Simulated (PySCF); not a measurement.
Cl6GeSi, SMILES [Cl][Ge]([Si](Cl)(Cl)Cl)([Cl])[Cl]. Heavy atoms are numbered as in [Si:1]([Cl:2])([Cl:3])([Cl:4])[Ge:5]([Cl:6])([Cl:7])[Cl:8].

Geometry: r2SCAN-D4/def2-SVP. The structure was generated by enumeration, and PubChem lists no compound with its InChIKey, so it may never have been made. Other conformers were not sampled.

These are PySCF with B3LYP/def2-SVP values and carry that method's errors.

ESP charges are fitted to the potential on shells at 1.4 to 2.0 van der Waals radii. Atomic charges (e), one atom of each kind:

| atom | Löwdin | ESP fit | meta-Löwdin | Mulliken | IAO |
|---|---|---|---|---|---|
| Si1 | ? | 0.05 | 0.73 | 0.59 | 0.83 |
| Cl2 | ? | 0.01 | -0.22 | -0.18 | -0.25 |
| Ge5 | ? | 0.05 | 0.64 | 0.55 | 0.71 |
| Cl6 | ? | -0.04 | -0.24 | -0.20 | -0.26 |

Problem. Complete the blanks. (Estimate from the structure and the level; the computed values follow.)

Solution. 
- Si1, Löwdin: 0.10
- Cl2, Löwdin: 0.00
- Ge5, Löwdin: -0.16
- Cl6, Löwdin: 0.02
